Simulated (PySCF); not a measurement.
A species of formula C5H13NSi2 has this rotational fingerprint, computed with PBE0/pcSseg-1 in PySCF (dipole) on a GFN2-xTB geometry, gas phase:

```
Rotational constants : A = 1905, B = 1085, C = 761.1 MHz
Dipole components    : |μa| = 0.69 D, |μb| = 1.45 D, |μc| = 0.46 D
Inertial defect      : -67.00 u·Å²
κ                    : -0.43
```

Question: Which candidate fits, each taken in the one conformer that was computed?
A. `[CH3:1][CH2:2][NH:3][Si@H:4]1[CH:5]=[CH:6][CH2:7][SiH2:8]1` with C1–C2–N3–Si4 86°, C2–N3–Si4–C5 72°, N3–Si4–C5–C6 121°, C5–C6–C7–Si8 -8°, C6–C7–Si8–Si4 9°, N3–Si4–Si8–C7 -120°
B. `[CH3:1][NH:2][C@H:3]1[SiH2:4][CH:5]=[CH:6][CH2:7][SiH2:8]1` with C1–N2–C3–Si4 64°, N2–C3–Si4–C5 147°, C3–Si4–C5–C6 5°, C5–C6–C7–Si8 -38°, C6–C7–Si8–C3 59°
C. `[CH3:1]/[CH:2]=[CH:3]/[Si@H:4]1[CH2:5][CH2:6][SiH2:7][NH:8]1` with C2–C3–Si4–C5 -95°, C3–Si4–C5–C6 148°, Si4–C5–C6–Si7 -37°, C5–C6–Si7–N8 27°, C6–Si7–N8–Si4 -6°
D. `[CH2:1]=[CH:2][N:3]1[SiH2:4][SiH2:5][CH2:6][C@H:7]1[CH3:8]` with C1–C2–N3–Si4 -165°, C2–N3–Si4–Si5 -175°, N3–Si4–Si5–C6 7°, Si4–Si5–C6–C7 -28°, Si5–C6–C7–C8 -79°
E. `[CH2:1]=[CH:2][N:3]1[C@@H:4]([CH3:5])[CH2:6][Si@@H:7]1[SiH3:8]` with C1–C2–N3–C4 -177°

Answer: E. It is C=CN1[C@@H](C)C[Si@@H]1[SiH3], an asymmetric top, point group C1. The candidates at the same level (rigid rotor, commonest isotopes):

| SMILES | A (MHz) | B (MHz) | C (MHz) | μa (D) | μb (D) | μc (D) | Δ (u·Å²) | point group | rotor |
| --- | --- | --- | --- | --- | --- | --- | --- | --- | --- |
| C/C=C/[Si@H]1CC[SiH2]N1 | 2825 | 743.3 | 670.3 | 0.97 | 0.30 | 0.37 | -104.94 | C1 | near-prolate asymmetric top |
| C=CN1[C@@H](C)C[Si@@H]1[SiH3] | 1905 | 1085 | 761.1 | 0.69 | 1.45 | 0.46 | -67.00 | C1 | asymmetric top |
| C=CN1[SiH2][SiH2]C[C@H]1C | 2267 | 1146 | 890.7 | 0.99 | 0.53 | 0.01 | -96.47 | C1 | asymmetric top |
| CCN[Si@H]1C=CC[SiH2]1 | 3002 | 774.2 | 668.2 | 0.67 | 0.07 | 0.39 | -64.79 | C1 | near-prolate asymmetric top |
| CN[C@H]1[SiH2]C=CC[SiH2]1 | 2187 | 1093 | 777.8 | 0.40 | 0.28 | 0.22 | -43.52 | C1 | asymmetric top |

`C=CN1[SiH2][SiH2]C[C@H]1C` has A 19 % too high; `CN[C@H]1[SiH2]C=CC[SiH2]1` has A 15 % too high; `C/C=C/[Si@H]1CC[SiH2]N1` has A 48 % too high; `CCN[Si@H]1C=CC[SiH2]1` has A 58 % too high. No structure here is proved a minimum.

Cost: 5 timed runs behind this (PBE0/pcSseg-1 NMR shielding; inputs of 21 atoms) took 41 to 93 s of wall time each (median 54 s), on one thread of various Arm Neoverse and Intel Xeon processors. The hosts were shared with other jobs, which can slow a run.
